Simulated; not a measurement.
Values are calculated unless marked as measured or tabulated.
All-electron atom: the fermium ion Fm76+ in [Ar] 3d6 (the NIST ground configuration). Level of theory: Dirac Kohn-Sham, BLYP, spin-unpolarised, spherical densities, finite nucleus; open shells fill j = l - 1/2 first; Fermi nuclear charge, rms radius 5.89 fm (estimated from 0.836 A^(1/3) + 0.57 fm) (a radial shooting solver on a logarithmic mesh with Libxc functionals).

Spin-orbit splittings of the eigenvalues, e(l+1/2) - e(l-1/2), with zeta = 2 splitting/(2l+1) and mean radii in bohr:

shell	occ.	splitting (eV)	zeta (eV)	<r> j=l-1/2	<r> j=l+1/2
2p	6	5901	3934	0.03933	0.05056
3p	6	1507	1005	0.1165	0.1345
3d	6	301.5	120.6	0.1146	0.1198

Time and hardware: the calculation behind this took 0.06 s (wall time) on one thread (processor not recorded).
